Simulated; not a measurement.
`BN([SiH3])[SiH2]C` + silanol → `C[SiH2]O[SiH3]` + `BN[SiH3]` at 400 K and 1 bar (ligand exchange at the Si–N bond).

Isolated molecules relaxed with PBE0-D4/def2-TZVP; ΔE leaves out vibrations. CBS: MP2 limit from def2 TZ/QZ plus the TZ coupled-cluster correction, frozen cores. This one scheme is used for every species. One conformer a species, not always the lowest.

```json
{"species": "`BN([SiH3])[SiH2]C`", "CCSD(T)/CBS energy (Eh)": "-701.80462", "H − E (kJ/mol)": "324.0", "S (J/(mol·K))": "427.2"}
{"species": "`O[SiH3]`", "CCSD(T)/CBS energy (Eh)": "-366.69042", "H − E (kJ/mol)": "120.0", "S (J/(mol·K))": "276.4"}
{"species": "`C[SiH2]O[SiH3]`", "CCSD(T)/CBS energy (Eh)": "-696.28988", "H − E (kJ/mol)": "255.0", "S (J/(mol·K))": "409.0"}
{"species": "`BN[SiH3]`", "CCSD(T)/CBS energy (Eh)": "-372.22946", "H − E (kJ/mol)": "191.4", "S (J/(mol·K))": "318.7"}
```

H − E and S are ideal-gas, rigid-rotor, harmonic terms from PBE0-D4/def2-TZVP, for one conformer and one mirror image of each species. 1 Eh = 2625.50 kJ/mol, R = 8.31446 J/(mol·K).

Problem. By hand: ΔE, ΔH, ΔS and ΔG.

Solution. ΔE = (-696.28988) + (-372.22946) − (-701.80462) − (-366.69042) = -0.02430 Eh = -63.8 kJ/mol. Δ(H − E) = 255.0 + 191.4 − 324.0 − 120.0 = 2.4, so ΔH = -61.4 kJ/mol. ΔS = 409.0 + 318.7 − 427.2 − 276.4 = 24.1 J/(mol·K). ΔG = -61.4 − 400 × (24.1)/1000 = -71.0 kJ/mol.

Problem. By hand: the equilibrium constant, and the temperature at which ΔG would vanish if ΔH and ΔS stayed fixed.

Solution. log₁₀ K = −ΔG/(RT ln 10) = 9.3. ΔH and −TΔS have one sign here, so there is no such temperature.

ΔH outweighs TΔS. A doubt of 5 kJ/mol in ΔE shifts log₁₀ K by 0.7 here. Other conformers and mirror images would add mixing entropy, several J/(mol·K) or more a flexible species. Modes under 60 cm⁻¹, often nearly free rotors, make the harmonic entropy too high. These are equilibria of isolated gas molecules and say nothing of rates. Largest T1 diagnostic: 0.012 (customary marks: 0.02 for closed shells, 0.045 for open ones).

Wall times of runs on species here (6 to 15 atoms): PBE0-D4/def2-TZVP relaxation (4 runs), 6 to 47 s each on 2 to 4 threads, plus one NVIDIA H100 GPU for one of the runs; PBE0-D4/def2-TZVP vibrational analysis (4 runs), 22 s to 6.1 min each on 2 to 4 threads, plus one NVIDIA H100 GPU for one of the runs. They ran on AMD EPYC 7R13 or Arm Neoverse V2 (where recorded). Some hosts and some GPUs were shared with other jobs. The program was a development build.
